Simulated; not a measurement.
`Cl[SiH2]B1CN1` + `BNC` → `BN(C)[SiH2]Cl` + `B1CN1` at 400 K and 1 bar (cleavage of the Si–B bond).

Isolated molecules relaxed with PBE0-D4/def2-TZVP; ΔE leaves out vibrations. CCSD(T)/CBS is the MP2 limit (def2-TZVPP, def2-QZVPP) plus CCSD(T) − MP2 in def2-TZVPP, frozen cores. This one scheme is used for every species. Each species was taken in one conformer, which may not be the lowest.

```json
{"species": "`Cl[SiH2]B1CN1`", "CCSD(T)/CBS energy (Eh)": "-869.43207", "H − E (kJ/mol)": "203.1", "S (J/(mol·K))": "390.2"}
{"species": "`BNC`", "CCSD(T)/CBS energy (Eh)": "-121.18426", "H − E (kJ/mol)": "222.8", "S (J/(mol·K))": "289.6"}
{"species": "`BN(C)[SiH2]Cl`", "CCSD(T)/CBS energy (Eh)": "-870.71740", "H − E (kJ/mol)": "259.7", "S (J/(mol·K))": "389.9"}
{"species": "`B1CN1`", "CCSD(T)/CBS energy (Eh)": "-119.91915", "H − E (kJ/mol)": "159.9", "S (J/(mol·K))": "273.3"}
```

H − E and S are ideal-gas, rigid-rotor, harmonic terms from PBE0-D4/def2-TZVP, for one conformer and one mirror image of each species. 1 Eh = 2625.50 kJ/mol, R = 8.31446 J/(mol·K).

Problem. By hand: ΔE, ΔH, ΔS and ΔG.

Solution. ΔE = (-870.71740) + (-119.91915) − (-869.43207) − (-121.18426) = -0.02022 Eh = -53.1 kJ/mol. Δ(H − E) = 259.7 + 159.9 − 203.1 − 222.8 = -6.3, so ΔH = -59.4 kJ/mol. ΔS = 389.9 + 273.3 − 390.2 − 289.6 = -16.6 J/(mol·K). ΔG = -59.4 − 400 × (-16.6)/1000 = -52.8 kJ/mol.

Problem. By hand: the equilibrium constant, and the temperature at which ΔG would vanish if ΔH and ΔS stayed fixed.

Solution. log₁₀ K = −ΔG/(RT ln 10) = 6.9. ΔG = 0 at ΔH/ΔS = 3578 K, far beyond where these terms or the molecules hold.

ΔH outweighs TΔS. A doubt of 5 kJ/mol in ΔE shifts log₁₀ K by 0.7 here. Other conformers and mirror images would add mixing entropy, several J/(mol·K) or more a flexible species. Modes under 60 cm⁻¹, often nearly free rotors, make the harmonic entropy too high. These are equilibria of isolated gas molecules and say nothing of rates. Largest T1 diagnostic: 0.013 (customary marks: 0.02 for closed shells, 0.045 for open ones).

Wall-clock times of runs on species here (7 to 12 atoms): PBE0-D4/def2-TZVPP single point (4 runs), 0.85 to 3.6 s each on 2 to 4 threads; PBE0-D4/def2-TZVP relaxation (4 runs), 4.7 to 40 s each on 2 to 4 threads; MP2/def2-QZVPP single point (3 runs), 4.6 to 27 s each on 4 threads; CCSD(T)/def2-TZVPP single point (4 runs), 8 s to 2 min each on 2 to 4 threads; PBE0-D4/def2-TZVP vibrational analysis (4 runs), 28 s to 3.1 min each on 2 to 4 threads; CCSD(T)/def2-QZVPP single point, 8.6 min on 2 threads. They ran on various Arm Neoverse and Intel Xeon processors (where recorded). Some hosts were shared, so the times are rough. The program was a development build.
